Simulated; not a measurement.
Input:

```yaml
crystal:
  lattice:
    - [5.4, 0.0, 0.0]
    - [2.7, 4.676537, 0.0]
    - [0.0, 0.0, 17.2768]
  atoms:
    - { symbol: Ru, position: [0.0, 0.0, 0.05788109] }
    - { symbol: Ru, position: [0.5, 0.0, 0.05788109] }
    - { symbol: Ru, position: [-1.0e-08, 0.50000002, 0.05788109] }
    - { symbol: Ru, position: [0.49999999, 0.50000002, 0.05788109] }
    - { symbol: Ru, position: [-0.16666667, 0.33333335, 0.18165401] }
    - { symbol: Ru, position: [0.33333333, 0.33333335, 0.18165401] }
    - { symbol: Ru, position: [-0.16666668, 0.83333337, 0.18165401] }
    - { symbol: Ru, position: [0.33333332, 0.83333337, 0.18165401] }
    - { symbol: Ru, position: [0.0, 0.0, 0.30542693] }
    - { symbol: Ru, position: [0.5, 0.0, 0.30542693] }
    - { symbol: Ru, position: [-1.0e-08, 0.50000002, 0.30542693] }
    - { symbol: Ru, position: [0.49999999, 0.50000002, 0.30542693] }
    - { symbol: "N", position: [0.74999999, 0.50000002, 0.40729765] }
    - { symbol: H, position: [0.16666665, 0.66666669, 0.35867753] }
    - { symbol: H, position: [0.55190032, 0.62440408, 0.44086868] }
    - { symbol: H, position: [0.8228869, 0.30202925, 0.44086868] }
basis:
  ecutwfc: 420.0
kpoints:
  mp_grid: { grid: [4, 4, 1] }
hamiltonian:
  xc: lda
  pseudopotentials: { kind: paw, paw: { folder: soft_1 } }
scf:
  occupations: { method: gaussian, width: 0.15 }
  lower_state_search: "off"
relax:
  f_tol: 0.03
  max_steps: 60
  adjacent_minimum: "off"
  constraints: [{ sites: [0, 1, 2, 3] }]
```

Run as:

```bash
$ dft run input.yaml --threads 4 --pin off --max-ram 10240MiB --backend cpu --events-out ev --progress --plain --runs-dir out
```

Hardware: 4 threads of Arm Neoverse V1, with other jobs on the host.

**Question.** Roughly how long does this run take, and how much memory?

**Answer.** 86 s, with a peak of 1.2 GiB, for 8 ionic steps.
